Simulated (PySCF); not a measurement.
Order these species by their calculated properties.

All species are isolated and taken at one optimised geometry, non-relativistic unless stated; the electronic structure was computed with PySCF and density fitting.

Dipoles, sizes and rotational constants follow the conformer. The torsions of the flexible species, by atom-mapped SMILES:
- `[CH:1]#[C:2][SiH2:3][Si@:4]1([SiH3:5])[SiH2:6][CH2:7][S:8]1`: C2–Si3–Si4–Si5 64°
- `[CH3:1][CH2:2][CH2:3][C@@H:4]([SiH3:5])[CH2:6][F:7]`: C1–C2–C3–C4 -174°, C2–C3–C4–Si5 164°, C3–C4–C6–F7 -69°
- `[CH3:1][CH:2]([CH3:3])[CH2:4][CH2:5][SiH2:6][F:7]`: C1–C2–C4–C5 -63°, C2–C4–C5–Si6 -58°, C4–C5–Si6–F7 85°
- `[CH3:1][CH2:2][CH2:3][Si@H:4]([F:5])[CH2:6][CH3:7]`: C1–C2–C3–Si4 178°, C2–C3–Si4–F5 -59°, C3–Si4–C6–C7 -68°
- `[CH3:1][CH:2]([CH3:3])[SiH2:4][C@@H:5]([CH3:6])[F:7]`: C1–C2–Si4–C5 -64°, C2–Si4–C5–C6 176°
- `[CH3:1][SiH2:2][CH2:3][C:4]([CH3:5])([CH3:6])[F:7]`: C1–Si2–C3–C4 162°, Si2–C3–C4–C5 61°
- `[CH:1]#[C:2][CH2:3][C:4](=[CH2:5])[SiH2:6][CH:7]=[C:8]([F:9])[F:10]`: C2–C3–C4–C5 113°, C3–C4–Si6–C7 -171°, C4–Si6–C7–C8 -115°

The conformers of `C=CC[C@@]1(F)CS[SiH2][C@H]1C`, `C#C[Si](O)(O)O[SiH2]CCl`, `CC(C)[C@@H]1C[Si@H](F)CC1=S` and `C[C@@H]1[C@@H](F)[C@]12CC[SiH2]CS2` aren't listed.

(1) Rank by HOMO–LUMO gap, highest first (PBE0/pcSseg-1 at GFN2-xTB geometries).
A. `[C@H]1([SiH2]SC[C@]1(F)CC=C)C`
B. `CCC[C@@H]([SiH3])CF`
C. `C#C[Si](O)(O)O[SiH2]CCl`
D. `C#C[SiH2][Si@]1([SiH3])[SiH2]CS1`
E. `CC(C)[C@@H]1C[Si@H](F)CC1=S`

(2) Give the two extremes of that set in kcal/mol.

(3) Rank by smallest rotational constant, highest first (GFN2-xTB).
A. `CCC[Si@H](F)CC`
B. `CC(CC[SiH2]F)C`
C. `C#C[SiH2][Si@]1([SiH3])[SiH2]CS1`
D. `CCC[C@@H]([SiH3])CF`

(4) Give the two extremes of that set in cm⁻¹.

(5) Rank by HOMO energy, lowest first (PBE0/pcSseg-1 at GFN2-xTB geometries).
A. `[C@@H]1([C@@]2([C@@H]1C)CC[SiH2]CS2)F`
B. `C(#C)[Si](O)(O)O[SiH2]CCl`
C. `CCC[C@@H]([SiH3])CF`
D. `CC(C)[SiH2][C@@H](C)F`
E. `C=CC[C@@]1(F)CS[SiH2][C@H]1C`
F. `C#C[SiH2][Si@]1([SiH3])[SiH2]CS1`
G. `C#CCC(=C)[SiH2]C=C(F)F`
H. `C[SiH2]CC(C)(C)F`

Answers

(1) B (9.10 eV), C (8.01 eV), A (6.82 eV), D (5.33 eV), E (4.19 eV).

(2) `CC(C)[C@@H]1C[Si@H](F)CC1=S`: 97 kcal/mol; `CCC[C@@H]([SiH3])CF`: 210 kcal/mol.

(3) B (1.049 GHz), D (0.920 GHz), A (0.843 GHz), C (0.507 GHz).

(4) `C#C[SiH2][Si@]1([SiH3])[SiH2]CS1`: 0.0169 cm⁻¹; `CC(C)CC[SiH2]F`: 0.0350 cm⁻¹.

(5) H (-8.38 eV), C (-8.20 eV), B (-7.99 eV), D (-7.85 eV), G (-7.74 eV), E (-6.72 eV), F (-6.55 eV), A (-6.24 eV).

Timing: 11 timed runs behind this (PBE0/pcSseg-1 NMR shielding; inputs of 16 to 23 atoms) needed 34 s to 3.4 min of wall time each (median 71 s), on one thread of various Arm Neoverse and Intel Xeon processors. The hosts were shared with other jobs, which can slow a run.
